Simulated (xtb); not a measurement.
Input for xtb:
```
$ xtb mol.xyz --gfn 0 --chrg 1 --json

# file mol.xyz
10

O     -1.50163690    -0.03679460    -1.28087921
S     -0.81441371     0.07626905    -0.06332693
O     -1.20640698    -0.96777719     0.99251032
O     -0.95216872     1.44206462     0.62522922
C      1.07881954    -0.12694081    -0.08611951
F      1.48647616     0.01720548     1.14185455
F      1.55578318     0.80370194    -0.86729596
F      1.33138878    -1.32325958    -0.54312831
H     -1.95761827    -1.57561919     0.90910466
H     -1.56581189     2.13818618     0.34308804
```

**Question.** What does this run give for the partial charges in atom order, total energy, HOMO-LUMO gap?

**Answer.** 
```
Quantity                                                                                                                 Value
-----------------------------  -----------------------------------------------------------------------------------------------
partial charges in atom order  O1 -0.27, S2 0.78, O3 -0.43, O4 -0.43, C5 0.86, F6 -0.17, F7 -0.18, F8 -0.18, H9 0.50, H10 0.50
total energy                                                                                                       -26.0480 Eh
HOMO-LUMO gap                                                                                                          5.58 eV
```
